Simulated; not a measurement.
Reactions of GaH4NO2 (`[NH2][Ga]([OH])[OH]`).

Program: an electronic-structure code. Geometries: PBE0-D4/def2-TZVP. ΔE: electronic, gas phase. CBS: MP2 limit from def2 TZ/QZ plus the TZ coupled-cluster correction, frozen cores. This one scheme is used for every species. DFT in def2-TZVPP. B3LYP here is the variant with VWN-RPA as its local correlation; programs differ in this. For Ga, Ge outer-core shells are correlated without core-valence functions, which leaves a few kJ/mol of doubt a bond. Scalar relativity is left out up to krypton. Each species was taken in one conformer, which may not be the lowest. Close contacts that the SMILES don't draw, and that count in the energies: Cl···B 2.30 Å in `CBC(C)Cl`.

```csv
reaction,CCSD(T)/CBS(def2) (kJ/mol)
`[NH2][Ga]([OH])[OH]` + H₂O → `[OH][Ga]([OH])[OH]` + NH₃,-18
`[NH2][Ga]([OH])[OH]` + `F[SiH2][SiH](F)F` → `[OH][Ga]([OH])[F]` + `N[SiH](F)[SiH2]F`,35
`[NH2][Ga]([OH])[OH]` + `CBC(C)Cl` → `C[BH][Ga]([NH2])[OH]` + `CC(O)Cl`,138
`[NH2][Ga]([OH])[OH]` + `CB(O)F` → `[CH3][Ga]([NH2])[OH]` + `OB(O)F`,-57
`[NH2][Ga]([OH])[OH]` + `N[SiH](F)[SiH2]F` → `[NH2][Ga]([NH2])[OH]` + `O[SiH](F)[SiH2]F`,?
`[NH2][Ga]([OH])[OH]` + `C[SiH](S)Cl` → `[OH][GaH][OH]` + `C[Si](N)(S)Cl`,-36
`[NH2][Ga]([OH])[OH]` + `NC[SiH2][SiH2]Cl` → `N[CH2][Ga]([NH2])[OH]` + `O[SiH2][SiH2]Cl`,?
`[NH2][Ga]([OH])[OH]` + `CC[SiH2]S` → `[CH3][Ga]([OH])[OH]` + `NC[SiH2]S`,77
`[NH2][Ga]([OH])[OH]` + `CNBCl` → `[OH][Ga]([OH])[Cl]` + `CNBN`,?
`[NH2][Ga]([OH])[OH]` + `C[O][GeH]([Cl])[O][SiH3]` → `[OH][Ga]([OH])[O][SiH3]` + `C[O][GeH]([NH2])[Cl]`,11
```

(1) Fill in the missing values. (Best estimate.)

Largest T1 diagnostic: 0.015, for `[OH][GaH][OH]`.

## Answers

(1) Computed: `[NH2][Ga]([OH])[OH]` + `N[SiH](F)[SiH2]F` → `[NH2][Ga]([NH2])[OH]` + `O[SiH](F)[SiH2]F`: -15.0 kJ/mol; `[NH2][Ga]([OH])[OH]` + `NC[SiH2][SiH2]Cl` → `N[CH2][Ga]([NH2])[OH]` + `O[SiH2][SiH2]Cl`: -16.0 kJ/mol; `[NH2][Ga]([OH])[OH]` + `CNBCl` → `[OH][Ga]([OH])[Cl]` + `CNBN`: -69.2 kJ/mol.

Wall-clock times of runs on species here (3 to 13 atoms): PBE0-D4/def2-TZVPP single point (30 runs), 0.2 to 6 s each on 2 to 4 threads, plus one NVIDIA H100 GPU for one of the runs; PBE0-D4/def2-TZVP vibrational analysis (23 runs), 0.8 s to 3.3 min each on 2 to 4 threads, plus one NVIDIA H100 GPU for one of the runs. They ran on various AMD EPYC, Arm Neoverse and Intel Xeon processors (where recorded). Some hosts and some GPUs were shared, and the program was a development build.
